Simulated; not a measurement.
`[NH2][GaH][SiH2]O` + `CC(F)OC=N` → `CC(F)[O][GaH][NH2]` + `N=C[SiH2]O`  (formal exchange of groups at a Ga–Si bond)

Computed with an electronic-structure code on PBE0-D4/def2-TZVP structures; ΔE is electronic, products minus reactants. CCSD(T)/CBS is the MP2 limit (def2-TZVPP, def2-QZVPP) plus CCSD(T) − MP2 in def2-TZVPP, frozen cores. Functionals use def2-TZVPP. B3LYP here is the variant with VWN-RPA as its local correlation; programs differ in this. For Ga outer-core shells are correlated without core-valence functions, which leaves a few kJ/mol of doubt a bond. Scalar relativity is left out up to krypton. One conformer a species, not always the lowest.

```
             level  ΔE (kJ/mol)
          B3LYP-D4        -61.4
              PBE0        -48.4
             B3LYP        -57.8
CCSD(T)/def2-TZVPP        -72.1
    MP2/def2-QZVPP        -77.5
      HF/CBS(def2)        -72.6
     MP2/CBS(def2)        -76.8
    CCSD/CBS(def2)        -71.6
```

(1) What does CCSD(T)/CBS give? (An estimate is asked.)

Largest T1 diagnostic among the species: 0.014.

Results:

(1) The calculation gave: -71.0 kJ/mol. The listed levels differ from it by 9.6, 22.6, 13.2, -1.1, -6.5, -1.6, -5.8, -0.6 kJ/mol.

The D4 term adds −3.6 kJ/mol with B3LYP and −1.7 kJ/mol with PBE0; it sums over pairs of atoms, weighted by their polarisabilities, and B3LYP, whose exchange is more repulsive, gets the larger term. From PBE to PBE0 (25 % exact exchange), in def2-TZVPP and without D4, ΔE moves by −5.0 kJ/mol.

CCSD(T)/CBS has its own doubt, a few kJ/mol and more with outer-core shells, so smaller differences from it don't rank the levels.

Wall-clock times of runs on species here (9 to 13 atoms): PBE0-D4/def2-TZVPP single point (4 runs), 2.8 to 7.5 s each on 2 to 4 threads, plus one NVIDIA H100 GPU for one of the runs; PBE0-D4/def2-TZVP vibrational analysis (2 runs), 1.9 to 2 min each on 2 threads, plus one NVIDIA H100 GPU for one of the runs. They ran on various AMD EPYC and Arm Neoverse processors. The hosts and some GPUs were shared with other jobs. The program was a development build.
